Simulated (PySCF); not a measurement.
## Relative stability

The two ends of one reaction step of CH4BF2N, singlet (PBE0-D4/def2-TZVP).

A:

| atom | x (Å) | y (Å) | z (Å) |
| --- | --- | --- | --- |
| B1 | -1.1911 | -0.6843 | -0.0955 |
| H2 | 1.7945 | 0.2804 | 0.7305 |
| F3 | -0.8766 | -1.4489 | -1.1394 |
| F4 | -2.4067 | -0.8323 | 0.4291 |
| N5 | -0.2923 | 0.2355 | 0.4333 |
| C6 | 1.0480 | 0.4868 | -0.0421 |
| H7 | -0.5879 | 0.7851 | 1.2224 |
| H8 | 1.1709 | 1.5226 | -0.3712 |
| H9 | 1.2549 | -0.1628 | -0.8914 |

B:

B1  (-0.612, -1.075, -0.007)
H2  (0.412, -1.688, -0.253)
F3  (-1.577, -1.133, -0.988)
F4  (-1.123, -1.277, 1.257)
N5  (-0.161, 0.511, 0.003)
C6  (1.004, 0.942, -0.205)
H7  (-0.889, 1.196, 0.193)
H8  (1.241, 2.002, -0.186)
H9  (1.786, 0.215, -0.409)
(Å)

Computed with PySCF 2.14 with density fitting (its default auxiliary sets; JK sets also for MP2 and CCSD(T)) (basis: def2-TZVPP); correlated methods freeze the cores. B3LYP uses VWN-RPA correlation.

(1) Which structure is lower at CCSD(T), and by how much? (An estimate is asked for; the value comes from the calculation.)

T1 diagnostic: at most 0.013.

Results:

(1) The calculation gives: A, by 38.63 kcal/mol (electronic energy, against the other). By their contacts, A is CH₄BF₂N ([CH3][NH][B]([F])[F]) and B is CH₄BF₂N ([CH2][NH][BH]([F])[F]).

All methods give the same order:

```json
{"method": "SPW92", "E(B) − E(A) (kcal/mol)": "42.76"}
{"method": "PBE-D4", "E(B) − E(A) (kcal/mol)": "39.58"}
{"method": "r2SCAN-D4", "E(B) − E(A) (kcal/mol)": "41.23"}
{"method": "PBE0-D4", "E(B) − E(A) (kcal/mol)": "42.40"}
{"method": "B3LYP-D4", "E(B) − E(A) (kcal/mol)": "40.10"}
{"method": "BHLYP-D4", "E(B) − E(A) (kcal/mol)": "42.45"}
{"method": "wB97M-V", "E(B) − E(A) (kcal/mol)": "40.79"}
{"method": "HF", "E(B) − E(A) (kcal/mol)": "42.70"}
{"method": "MP2", "E(B) − E(A) (kcal/mol)": "40.63"}
{"method": "CCSD", "E(B) − E(A) (kcal/mol)": "39.82"}
{"method": "CCSD(T)", "E(B) − E(A) (kcal/mol)": "38.63"}
```

Labels in which every atom is bracketed show which atoms are joined, not bond orders.

For scale, one of the runs: CCSD(T)/def2-TZVPP, 211 basis functions, launched by `OMP_NUM_THREADS=4 python run.py`. Hardware: 4 CPU threads of an Arm Neoverse V2, shared host. Wall time 11 min; peak host memory 3.8 GiB.
